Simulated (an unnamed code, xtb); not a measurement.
Final energies of C2H7Si (drawn as [CH2][SiH2]C), multiplicity 2 in kcal/mol relative to the start "all coordinates scaled by 1.25", each level at its own relaxed geometry (xtb for GFN2-xTB, else the unnamed code in def2-TZVP; the unnamed code runs unrestricted). These are local relaxations, not a global search.

GFN2-xTB has no spin polarisation.

The structure taken as zero, at B3LYP (VWN5)/def2-TZVP:

```xyz
10

C      1.6632     0.4530     0.0833
Si     0.1961    -0.5894    -0.3313
C     -1.4040     0.2000     0.2567
H      2.6643     0.0458     0.1794
H      1.6053     1.5293     0.2111
H      0.1208    -0.7944    -1.8066
H      0.3677    -1.9348     0.2780
H     -1.4091     0.3198     1.3421
H     -2.2630    -0.4156    -0.0195
H     -1.5414     1.1863    -0.1930
```
Charge 0, spin multiplicity 2.

```csv
start,ends at B3LYP (VWN5) as,GFN2-xTB,PBE,B3LYP (VWN5)
positions of Si2 and C3 exchanged,[CH2]C[SiH3] (Cs),-5.5,9.1,10.0
all coordinates scaled by 1.25,same bonds (C1),0.0,0.0,0.0
positions of C1 and Si2 exchanged,CC[SiH2] (C1),-17.2,-1.4,2.1
```
